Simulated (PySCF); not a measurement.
# Quadrupole couplings in cis-Ru(SiH3)2(CO)4 (SMILES [O+]#[C-]->[Ru]([SiH3])([SiH3])(<-[C-]#[O+])(<-[C-]#[O+])<-[C-]#[O+])

Geometry:
```json
{"atom": "Ru1", "x (Å)": "-0.527", "y (Å)": "0.003", "z (Å)": "-0.531"}
{"atom": "Si2", "x (Å)": "-0.399", "y (Å)": "-0.013", "z (Å)": "1.969"}
{"atom": "H3", "x (Å)": "0.160", "y (Å)": "-1.301", "z (Å)": "2.490"}
{"atom": "H4", "x (Å)": "-1.745", "y (Å)": "0.164", "z (Å)": "2.602"}
{"atom": "H5", "x (Å)": "0.477", "y (Å)": "1.083", "z (Å)": "2.493"}
{"atom": "C6", "x (Å)": "-0.347", "y (Å)": "0.014", "z (Å)": "-2.465"}
{"atom": "O7", "x (Å)": "-0.220", "y (Å)": "0.022", "z (Å)": "-3.596"}
{"atom": "Si8", "x (Å)": "1.971", "y (Å)": "0.006", "z (Å)": "-0.360"}
{"atom": "H9", "x (Å)": "2.486", "y (Å)": "1.256", "z (Å)": "0.281"}
{"atom": "H10", "x (Å)": "2.626", "y (Å)": "-0.097", "z (Å)": "-1.704"}
{"atom": "H11", "x (Å)": "2.476", "y (Å)": "-1.142", "z (Å)": "0.459"}
{"atom": "C12", "x (Å)": "-2.463", "y (Å)": "0.001", "z (Å)": "-0.380"}
{"atom": "O13", "x (Å)": "-3.596", "y (Å)": "-0.001", "z (Å)": "-0.266"}
{"atom": "C14", "x (Å)": "-0.314", "y (Å)": "1.905", "z (Å)": "-0.301"}
{"atom": "O15", "x (Å)": "-0.162", "y (Å)": "3.021", "z (Å)": "-0.133"}
{"atom": "C16", "x (Å)": "-0.307", "y (Å)": "-1.902", "z (Å)": "-0.325"}
{"atom": "O17", "x (Å)": "-0.144", "y (Å)": "-3.019", "z (Å)": "-0.174"}
```

Calculated values (PySCF integrals, density fitting): field gradients with picture change, PBE0/pcSseg-1 (x2c-TZVPall-2c with s functions decontracted on Ru, pcSseg-1 with s functions decontracted on Si), two-component X2C with spin–orbit coupling (screened-nuclear two-electron part), gas phase, Gaussian nuclear model, PBE0-D3(BJ)/def2-SVP geometry.

Quadrupole moments (barn): 17O -0.02558.

**Question.** Give Vzz, the asymmetry η and eQq/h.

**Answer.** 
```json
{"nucleus": "17O", "atoms": "O7/O13", "Vzz (au)": "-0.288", "η": "0.55", "eQq/h (MHz)": "1.73"}
{"nucleus": "17O", "atoms": "O15/O17", "Vzz (au)": "-0.243", "η": "0.10", "eQq/h (MHz)": "1.46"}
```

**Question.** What do the heavy atoms' gradients become without picture change?

**Answer.** 
| atoms | with picture change | without |
| --- | --- | --- |
| Ru1 | 0.541 | 0.494 |

Vzz in au. Without picture change the untransformed operator acts on decoupled orbitals, whose amplitude near the nucleus is too large, though p and d parts of opposite sign can make the total fall.

Timing: the PySCF run behind this (17 atoms in its input) took 19 min on one thread of Arm Neoverse V1, with a peak memory of 2.4 GiB. The host was shared, so the time is rough.
